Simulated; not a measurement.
Values are calculated unless marked as measured or tabulated.
All-electron atom: the einsteinium ion Es19+ in [Hg].

Code: a radial shooting solver on a logarithmic mesh with Libxc functionals. Model: scalar-relativistic Kohn-Sham, PBE, spin-unpolarised, spherical densities, finite nucleus; Fermi nuclear charge, rms radius 5.85 fm (estimated from 0.836 A^(1/3) + 0.57 fm).

Energy parts (hartree):
part                       energy
total                 -33682.7062
kinetic                40958.2421
electron-nucleus      -85257.2733
Hartree                11139.4435
exchange-correlation    -523.1184

Orbitals (lengths in bohr, moments of r in powers of bohr; r(max) is where P^2 peaks; r(90%) holds 90 % of the orbital's charge):
| orbital | occ. | eigenvalue (hartree) | r(max) | <r^4> | r(90%) | <r^2> |
|---|---|---|---|---|---|---|
| 1s | 2 | -5123.039 | 0.007065 | 1.312e-07 | 0.0228 | 0.0002114 |
| 2s | 2 | -998.3784 | 0.04297 | 0.00001729 | 0.0802 | 0.003126 |
| 2p | 6 | -809.3002 | 0.03757 | 0.00001707 | 0.0799 | 0.002917 |
| 3s | 2 | -269.3734 | 0.1223 | 0.0006073 | 0.194 | 0.02004 |
| 3p | 6 | -217.7479 | 0.1269 | 0.0007694 | 0.207 | 0.02218 |
| 3d | 10 | -177.8768 | 0.1042 | 0.0006006 | 0.195 | 0.01860 |
| 4s | 2 | -82.58020 | 0.2710 | 0.01175 | 0.405 | 0.09079 |
| 4p | 6 | -65.72363 | 0.2932 | 0.01692 | 0.445 | 0.1081 |
| 4d | 10 | -50.51715 | 0.2955 | 0.02067 | 0.470 | 0.1166 |
| 4f | 14 | -35.09363 | 0.2526 | 0.02079 | 0.472 | 0.1100 |
| 5s | 2 | -30.07810 | 0.5491 | 0.1786 | 0.797 | 0.3602 |
| 5p | 6 | -24.49295 | 0.6103 | 0.2807 | 0.894 | 0.4498 |
| 5d | 10 | -19.01558 | 0.6699 | 0.4450 | 1.01 | 0.5602 |
| 6s | 2 | -14.49696 | 1.039 | 1.969 | 1.45 | 1.215 |

The highest occupied level is 6s at -394.48 eV. Summed over all electrons, <r^2> = 15.37 bohr^2, which gives a Langevin (diamagnetic) susceptibility term of -12.2 x 10^-6 cm^3/mol.

Cost: the calculation behind this took 0.16 s (wall time) on one thread (processor not recorded).
